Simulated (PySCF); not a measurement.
C2H9AlO, neutral, multiplicity 1. Atoms are numbered in the order given.

```xyz
13

Al    -1.5514    -0.0268     0.0000
H     -1.8850     0.7090     1.3793
H     -1.8850     0.7090    -1.3793
H     -1.6189    -1.6286     0.0000
C      1.1659    -0.0488    -1.2011
O      0.4406     0.2266     0.0000
C      1.1659    -0.0488     1.2011
H      1.4050    -1.1233    -1.2675
H      0.5221     0.2440    -2.0392
H      2.0932     0.5451    -1.2135
H      2.0932     0.5451     1.2135
H      1.4050    -1.1233     1.2675
H      0.5221     0.2440     2.0392
```

The structure is a stationary point at B3LYP-D3(BJ)/def2-SVP. The structure was generated by enumeration; whether it is a known compound was not checked.

Level of theory: B3LYP/def2-TZVP in PySCF.

Atomic charges (e):

```
atom  meta-Löwdin  Mulliken
----  -----------  --------
Al1          0.32      0.26
H2          -0.18     -0.18
H3          -0.18     -0.18
H4          -0.19     -0.18
C5          -0.11     -0.18
O6          -0.31     -0.19
C7          -0.11     -0.18
H8           0.12      0.13
H9           0.15      0.16
H10          0.12      0.13
H11          0.12      0.13
H12          0.12      0.13
H13          0.15      0.16
```
